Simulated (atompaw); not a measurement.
# Pseudopotential generation for Ra: PAW (atompaw), PBEsol, scalar-relativistic.

| Quantity | Value |
| --- | --- |
| Element | radium (Ra) |
| Generator | atompaw 4.2.0.5 |
| Type | PAW |
| Functional | PBEsol |
| Relativity | scalar-relativistic |
| Frozen core | [Rn] |
| Valence charge | 2 |
| Reference configuration | 6d0 7s2 7p0 |
| Partial waves | 7s (bound): rc 3.00 bohr; 7s channel at 1.2 Ry: rc 3.00 bohr; 7p (bound, empty): rc 3.00 bohr; 7p channel at 2.95 Ry: rc 3.00 bohr; 6d (bound, empty): rc 3.00 bohr; 6d channel at 2.25 Ry: rc 3.00 bohr |
| Local potential | troulliermartins scheme with l = 3 at 0 Ry, radius 2.50 bohr |
| Core correction | smooth core density matched at 2.50 bohr |
| Augmentation charge | sinc compensation charge, radius 2.90 bohr; PAW radius 3.00 bohr; waves and projectors: custom polynom gramschmidtortho |

All-electron outer shells of the reference configuration (PBEsol, scalar-relativistic, ld1.x):

```csv
shell,level (eV),outermost node (bohr),outermost maximum (bohr)
6s,-35.03,0.86,1.51
6p,-16.60,0.98,1.84
7s,-3.31,2.00,4.10
6d,-1.33,1.22,3.03
7p,-0.99,2.56,5.67
```

Does the generator finish with these settings?

Yes, a potential is produced.

Estimate the cutoffs (Ry, on a coarse ladder) from which the occupation-weighted sum of valence levels, in a spherical-Bessel basis at the reference potential, stays within 10 and 1 mRy of its value at 400 Ry.

6 Ry and 6 Ry.

Does the potential have ghost states?

Ghost states, extra bound levels that the all-electron valence spectrum of the same l lacks: s at -36.3 eV, p at -16.9 eV. A true bound ghost makes a file unfit for plane-wave use.

Is the overlap operator S = 1 + Σ q|β⟩⟨β| positive definite (Bessel basis up to 400 Ry)?

Yes: its lowest eigenvalue is 0.36 (s channel).

Timing: the atompaw run behind this took 21 s of wall time on one thread (processor not recorded).
